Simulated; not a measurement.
Correlation energies from several functionals, in hartree. Species: Mo+ [Kr] 4d5; Tc+ [Kr] 4d5 5s1; Lr+ [Rn] 5f14 7s2; C2+ [He] 2s2; Sb4+ [Kr] 4d10 5s1. Method: non-relativistic Kohn-Sham, exchange-only LDA, spin-polarised, spherical densities, point nucleus; computed with a radial shooting solver on a logarithmic mesh with Libxc functionals. Every spin shell is full or empty, so the densities are truly spherical. Functionals are evaluated on that one density, not self-consistently.

functional,Mo+,Tc+,Lr+,C2+,Sb4+
PW92,-3.7940,-3.8775,-11.047,-0.27318,-4.6699
VWN5,-3.8116,-3.8955,-11.089,-0.27432,-4.6907
Wigner,-2.0722,-2.0892,-5.5400,-0.19932,-2.5226
PBE,-2.0688,-2.1136,-6.6525,-0.095482,-2.5894
PBEsol,-2.3538,-2.4050,-7.4050,-0.11768,-2.9272
LYP,-1.9958,-2.0295,-5.6806,-0.11452,-2.4519
P86,-2.3450,-2.3969,-7.4483,-0.10733,-2.9301
OP (B88),-1.9281,-1.9600,-5.5952,-0.12126,-2.3918
B95,-2.4956,-2.5538,-8.3344,-0.11587,-3.1848

Time and hardware: 5 timed runs behind this needed 0.06 to 0.24 s of wall time each (median 0.15 s), on one thread (processor not recorded).
